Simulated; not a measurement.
The gradient vanishes at this geometry of GaH4 (point group D2d).

```xyz
5

Ga     0.0001     0.0000     0.0000
H     -0.2744    -0.4751     1.5133
H     -0.2744    -0.4751    -1.5133
H      1.5850    -0.2816     0.0000
H     -1.0363     1.2317     0.0000
```
Charge 0, spin multiplicity 2.

### Question
Is this stationary point a minimum or a saddle point for PBE/def2-TZVP, unrestricted? Give the evidence from the Hessian.

### Answer
Saddle of order 2, 116i, 116i cm⁻¹. Vibrational wavenumbers (cm⁻¹): 116i, 116i, 571, 637, 765, 1597 (the lowest ones). The lowest imaginary mode moves mainly H4, H5. Stepping along it and relaxing lowers the energy by 79.2 kJ/mol: it rearranges (lost Ga1–H2 and Ga1–H5; formed H2–H5) into GaH2 and an H2 unit (H2–H5 0.77 Å) that sits loosely side-on at Ga1, and the point group is then Cs (minimum). At the final point <S²> = 0.75.
